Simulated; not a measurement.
Results of a calculation; reference values are marked as such.
Species: the plutonium ion Pu47+. Configuration: [Kr] 4d10 4f1.

Code: a radial shooting solver on a logarithmic mesh with Libxc functionals. Model: Dirac Kohn-Sham, LDA (Slater exchange, Perdew-Wang correlation), spin-unpolarised, spherical densities, finite nucleus; open shells fill j = l - 1/2 first; Fermi nuclear charge, rms radius 5.8948 fm.

Energy parts (eV):
total: -767577.79
kinetic: 958065.18
electron-nucleus: -1887239.57
Hartree: 172271.53
exchange-correlation: -10674.94

Orbitals (lengths in bohr, moments of r in powers of bohr):
| orbital | occ. | eigenvalue (eV) | <r^4> | <1/r> | <r> | small-component weight |
|---|---|---|---|---|---|---|
| 1s1/2 | 2 | -123956.5 | 1.754e-07 | 127.2 | 0.01324 | 1.34e-01 |
| 2s1/2 | 2 | -25108.02 | 0.00002351 | 32.32 | 0.05473 | 3.17e-02 |
| 2p1/2 | 2 | -24338.16 | 0.00001332 | 32.33 | 0.04414 | 3.19e-02 |
| 2p3/2 | 4 | -20081.82 | 0.00002605 | 23.36 | 0.05464 | 2.67e-02 |
| 3s1/2 | 2 | -7975.037 | 0.0008112 | 11.82 | 0.1418 | 1.10e-02 |
| 3p1/2 | 2 | -7622.643 | 0.0006817 | 11.73 | 0.1329 | 1.10e-02 |
| 3p3/2 | 4 | -6622.038 | 0.001094 | 9.370 | 0.1511 | 9.52e-03 |
| 3d3/2 | 4 | -6062.626 | 0.0006830 | 9.252 | 0.1301 | 9.37e-03 |
| 3d5/2 | 6 | -5861.461 | 0.0007801 | 8.787 | 0.1355 | 9.01e-03 |
| 4s1/2 | 2 | -3443.241 | 0.01306 | 5.422 | 0.2924 | 4.59e-03 |
| 4p1/2 | 2 | -3284.150 | 0.01273 | 5.339 | 0.2879 | 4.52e-03 |
| 4p3/2 | 4 | -2973.891 | 0.01841 | 4.525 | 0.3172 | 4.00e-03 |
| 4d3/2 | 4 | -2724.337 | 0.01691 | 4.396 | 0.3056 | 3.83e-03 |
| 4d5/2 | 6 | -2662.942 | 0.01859 | 4.234 | 0.3135 | 3.71e-03 |
| 4f5/2 | 1 | -2361.598 | 0.01342 | 4.045 | 0.2852 | 3.41e-03 |
| 4f7/2 | 0 | -2342.893 | 0.01397 | 3.986 | 0.2887 | 3.36e-03 |
| 5s1/2 | 0 | -1892.903 | 0.1185 | 2.975 | 0.5156 | 2.31e-03 |
| 5p1/2 | 0 | -1817.392 | 0.1225 | 2.921 | 0.5175 | 2.26e-03 |
| 5p3/2 | 0 | -1691.145 | 0.1623 | 2.590 | 0.5562 | 2.08e-03 |

The highest occupied level is 4f5/2 at -2361.6 eV. For comparison, the ionisation energy in NIST's Atomic Spectra Database is 2390 eV (theoretical). In exact Kohn-Sham theory the highest level is minus the ionisation energy; the functional's error, spin-orbit coupling or QED terms that a run lacks, the filling of open shells and the uncertainty of a tabulated value can all part the two. The electron density at the nucleus is 7.204e+06 e/bohr^3. The density falls to 0.001 e/bohr^3 at r = 0.89 bohr.

Beside tabulated values, note that spin-unpolarised runs miss the spin-polarisation part of the exchange energy of open shells.

Cost: the run behind this needed 0.12 s on one thread (processor not recorded).
